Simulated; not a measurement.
The structure below was handed to an optimiser as a first guess. [W(O)F4]+ (intended: bonds W1–O2, W1–F3, W1–F4, W1–F5, W1–F6), every atom displaced at random, sigma 0.10 A.

```xyz
6

W     -0.0091     0.0156    -0.0292
O      1.2460    -0.7129     1.3842
F     -1.0051     0.5872    -1.0414
F     -0.0569     1.5694     0.7888
F      1.0722    -0.3270    -1.6076
F     -1.2472    -1.1322     0.5052
```
Charge +1, spin multiplicity 2.

Question: What does the optimisation end at, by PBE0/def2-TZVP with def2 ECPs, unrestricted?

Answer: After 12 energy evaluations the energy has fallen by 87.2 kcal/mol and the intended bonds are there. The end point (C2v): minimum.

Final geometry:
```xyz
6

W     -0.0256     0.0226    -0.1058
O      0.3971    -0.3491     1.6424
F     -1.5879     0.7941    -0.4936
F      0.7968     1.5668     0.3387
F      1.1292    -0.3912    -1.4026
F     -0.7097    -1.6430     0.0210
```

At the end point <S²> = 0.76. Spin–orbit coupling is left out, which matters for heavy atoms. The multiplicity was held at 2; other spin states were not compared, and one may lie lower. Bonds are judged by distance (1.2 times the sum of covalent radii, 1.32 for bridging hydrogen, 1.5 where pieces are held stiffly; atoms across a flat four-ring of two O, N, S or halogen bridges, and doubly bridged s-block atoms, are not joined).
